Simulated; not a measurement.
C2H10BNSi can be A, `BN(C)[SiH2]C`, or B, `BCN[SiH2]C`.

Computed with an electronic-structure code on PBE0-D4/def2-TZVP structures; ΔE is electronic, products minus reactants. CCSD(T)/CBS is the MP2 limit (def2-TZVPP, def2-QZVPP) plus CCSD(T) − MP2 in def2-TZVPP, frozen cores. DFT in def2-TZVPP. B3LYP here is the variant with VWN-RPA as its local correlation; programs differ in this. Each species was taken in one conformer, which may not be the lowest.

(1) Which isomer does CCSD(T)/CBS put lower? Give the gap. (Estimate.)

(2) Give E(B) − E(A) in kJ/mol with CCSD/def2-TZVPP, CCSD(T)/def2-TZVPP, B3LYP, B2PLYP, PBE0-D4, HF/def2-TZVPP, PBE-D4. (Best estimate.)

Largest T1 diagnostic: 0.012.

## Answers

(1) The calculation gave: A, by 148.2 kJ/mol.

(2) Computed: CCSD/def2-TZVPP 147.9, CCSD(T)/def2-TZVPP 151.2, B3LYP 143.0, B2PLYP 147.6, PBE0-D4 143.2, HF/def2-TZVPP 137.1, PBE-D4 144.5. None reverses the order clearly.

In def2-TZVPP, CCSD(T) changes the Hartree–Fock value by +14.1 kJ/mol (the triples alone add +3.3 kJ/mol) and MP2 changes it by +16.2 kJ/mol. The D4 term adds +3.7 kJ/mol with B3LYP and +1.9 kJ/mol with PBE0; it sums over pairs of atoms, weighted by their polarisabilities, and B3LYP, whose exchange is more repulsive, gets the larger term.

Wall-clock times of runs on species here (15 atoms): PBE-D4/def2-TZVPP single point (2 runs), 2.8 to 3.8 s each; CCSD(T)/def2-TZVPP single point (2 runs), 13 to 18 min each. They ran on 4 threads of Arm Neoverse V1 or Arm Neoverse V2. The hosts were shared, so the times are rough. The program was a development build.
